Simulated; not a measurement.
The gradient vanishes at this geometry of SiHCl.

```xyz
3

Si     0.0000     0.0000     0.2290
H      0.0000     0.0000     1.8545
Cl     0.0000     0.0000    -2.0836
```
Charge 0, spin multiplicity 1.

Task: Is this stationary point a minimum or a saddle point for frozen-core CCSD(T)/def2-TZVP, restricted as run? Give the evidence from the Hessian.

Result: Saddle of order 2, 1269i, 1269i cm⁻¹. Modes (cm⁻¹): 1269i, 1269i, 309, 1608. The lowest imaginary mode moves mainly H2. Stepping along it and relaxing lowers the energy by 72.8 kcal/mol: the bonds are kept, in a shape that is bent, 96° (that point against this one: Cl–Si 2.08 against 2.31 Å; H–Si 1.52 against 1.63 Å; sorted bond angles differing by up to 84°), and the point group is then Cs (minimum). The log notes that the restricted HF determinant, a minimum among restricted ones, is lowered by spin polarisation, as is common in HF with low-lying triplets, stretched bonds or diradicals.
